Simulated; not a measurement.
All-electron atom: the thulium ion Tm7+ in [Kr] 4d10 4f11 5s2 5p3 (the NIST ground configuration). All-electron calculation, scalar-relativistic Kohn-Sham, PBE, spin-polarised, spherical densities, point nucleus; open shells are filled with parallel spins first (spin-orbit coupling, left out, can overturn this in heavy ions). Program: a radial shooting solver on a logarithmic mesh with Libxc functionals.

Radial electron density D(r) = 4 pi r^2 rho(r):

r (bohr),D(r) (e/bohr),spin D(r)
0.001097,6.577,-0.0000603
0.001257,8.135,-0.0000715
0.001452,10.15,-0.0000839
0.001663,12.47,-0.0000950
0.001905,15.25,-0.000103
0.002183,18.55,-0.000105
0.002501,22.45,-0.0000942
0.002865,26.99,-0.0000605
0.003283,32.21,0.0000121
0.003761,38.11,0.000149
0.004309,44.67,0.000390
0.004976,52.22,0.000826
0.005701,59.75,0.00150
0.006531,67.39,0.00258
0.007483,74.79,0.00426
0.008573,81.53,0.00681
0.009822,87.11,0.0106
0.01125,91.07,0.0162
0.01289,93.05,0.0242
0.01477,92.93,0.0354
0.01706,90.75,0.0514
0.01954,87.50,0.0713
0.02239,84.25,0.0958
0.02565,82.48,0.124
0.02939,83.60,0.154
0.03367,88.54,0.181
0.03858,97.14,0.200
0.0442,107.9,0.201
0.05063,117.9,0.180
0.05848,124.2,0.131
0.067,123.5,0.0695
0.07676,116.3,0.0160
0.08794,105.8,0.00429
0.1007,97.08,0.0682
0.1154,94.82,0.223
0.1322,99.95,0.448
0.1515,108.2,0.691
0.1736,112.0,0.906
0.2005,104.5,1.12
0.2297,87.19,1.44
0.2631,67.44,2.03
0.3015,54.52,2.96
0.3454,52.61,4.06
0.3957,57.93,4.92
0.4533,62.32,5.17
0.5194,59.76,4.76
0.595,50.14,4.06
0.6872,36.87,3.59
0.7873,25.95,3.70
0.902,18.35,4.15
1.033,13.43,4.49
1.184,9.808,4.28
1.356,6.661,3.45
1.554,3.956,2.30
1.78,1.971,1.24
2.04,0.8018,0.539
2.356,0.2404,0.172
2.699,0.05854,0.0437
3.092,0.01047,0.00810
3.543,0.001321,0.00105
4.059,0.0001125,0.0000899

D(r) has 4 maxima, at r = 0.0136, 0.0618, 0.172, 0.464 bohr, and minima at 0.0263, 0.112, 0.329 bohr, inside which lie 1.92, 11.08, 29.60 electrons.

The calculation behind this took 0.27 s of wall time on one thread (processor not recorded).
